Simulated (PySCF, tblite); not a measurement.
Isomers of C6H4FNO, one GFN2-xTB conformer each. Single-point energies are computed at PBE0/pcSseg-1 (PySCF, gas phase, no added dispersion term), electronic only.

Problem. Rank them by PBE0/pcSseg-1 energy, lowest first (kJ/mol).
A. `C1C(C=COC=1)(F)C#N`
B. `[CH3:1]/[C:2](=[CH:3]\[C:4]#[N:5])[C:6]([F:7])=[C:8]=[O:9]` with C1–C2–C6–F7 180°

Solution. A (0.0), B (41.8).

As drawn, the higher has a C=O bond and cumulated double bonds, which the lower lacks. GFN2-xTB itself gives, in the same order: 0.0, 61.8. Both levels put the same isomer lowest.

Problem. Which frontier levels, dipoles and rotational constants go with these structures?

Solution. 
```csv
SMILES,"HOMO (eV, PBE0/pcSseg-1)",LUMO (eV),dipole (D),"A, B, C (MHz)"
N#CC1(F)C=COC=C1,-7.81,-1.03,3.97,"2938, 1302, 1300"
C/C(=C\C#N)C(F)=C=O,-7.09,-2.92,3.87,"3727, 905.3, 731.6"
```

Problem. What happens when harmonic zero-point energies from GFN2-xTB frequencies are added?

Solution. 
```
             SMILES  ZPE (kJ/mol)  electronic (kJ/mol)  with ZPE (kJ/mol)
   N#CC1(F)C=COC=C1         224.8                  0.0                0.0
C/C(=C\C#N)C(F)=C=O         219.2                 41.8               36.3
```

The zero-point energies span 5.6 kJ/mol. The order is unchanged.

Problem. As an exercise, what shares would exp(−E/RT) give at 1000 K from these electronic energies alone (no entropy, no degeneracies)?

Solution. RT = 8.314 kJ/mol: N#CC1(F)C=COC=C1 99.4 %, C/C(=C\C#N)C(F)=C=O 0.6 %.

Wall time of the runs with 13 atoms in the input: PBE0/pcSseg-1 NMR shielding in PySCF (2 runs), 23 to 29 s each. They ran on one thread of Arm Neoverse V1 or Arm Neoverse V2. The hosts were shared with other jobs, which can slow a run.
